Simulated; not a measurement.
System: CH3BF2O, charge 0, singlet. CH3BF2O (difluoro(methoxy)borane, SMILES COB(F)F).
B3LYP-D3(BJ)/def2-TZVP minimum from the program:
```
O
B 1 1.3394
F 2 1.3257 1 119.33
F 2 1.3340 3 117.66 1 180.00
C 1 1.4284 2 123.19 3 180.00
H 5 1.0894 1 108.34 2 120.83
H 5 1.0894 6 109.19 1 -117.80
H 5 1.0898 6 109.66 7 -120.17
```

Total energies in hartree. Open shells are spin-unrestricted; no spin-orbit coupling. Correlated methods leave the cores frozen. No relativity. Where a partner has so few electrons that a lower coupled-cluster level is exact, that level stands in.

```csv
species,HF/cc-pVTZ,CCSD(T)/cc-pVTZ,HF/cc-pVQZ,CCSD(T)/cc-pVQZ,CCSD(T)/cc-pVDZ,CCSDT(Q)/cc-pVDZ
1: CH3BF2O (SMILES B(OC)(F)F),-338.35078,-339.40033,-338.37732,-339.50691,-339.04567,-339.04807
2: B (doublet),-24.53207,-24.59810,-24.53297,-24.60084,-24.58941,-24.58977
3: F (doublet),-99.40552,-99.62036,-99.41377,-99.65026,-99.52757,-99.52776
4: O (triplet),-74.81176,-74.97396,-74.81729,-74.99357,-74.90995,-74.91013
5: C (triplet),-37.69157,-37.78076,-37.69331,-37.78654,-37.76038,-37.76071
6: H (doublet),-0.49981,-0.49981,-0.49995,-0.49995,-0.49928,-0.49928
```

Problem. Work out the atomisation energy (electronic, to ground-state atoms) in kcal/mol: take Hartree-Fock from cc-pVQZ, extrapolate the CCSD(T) correlation energy as X^-3 (X = 3, 4), and add CCSDT(Q) - CCSD(T) in cc-pVDZ. 1 hartree = 627.51 kcal/mol.

Solution. 
Species 1: correlation (64·(-1.12959) - 27·(-1.04955))/37 = -1.18800; step -0.00240; E1 = -338.37732 + (-1.18800) + (-0.00240) = -339.56772
Species 2: correlation (64·(-0.06787) - 27·(-0.06603))/37 = -0.06921; step -0.00036; E2 = -24.53297 + (-0.06921) + (-0.00036) = -24.60254
Species 3: correlation (64·(-0.23649) - 27·(-0.21484))/37 = -0.25229; step -0.00019; E3 = -99.41377 + (-0.25229) + (-0.00019) = -99.66625
Species 4: correlation (64·(-0.17628) - 27·(-0.16220))/37 = -0.18655; step -0.00018; E4 = -74.81729 + (-0.18655) + (-0.00018) = -75.00402
Species 5: correlation (64·(-0.09323) - 27·(-0.08919))/37 = -0.09618; step -0.00033; E5 = -37.69331 + (-0.09618) + (-0.00033) = -37.78982
Species 6: correlation (64·(0.00000) - 27·(0.00000))/37 = 0.00000; step +0.00000; E6 = -0.49995 + (0.00000) + (+0.00000) = -0.49995
-1·E1 +1·E2 +2·E3 +1·E4 +1·E5 +3·E6 = 1.33899 hartree = 840.2 kcal/mol.
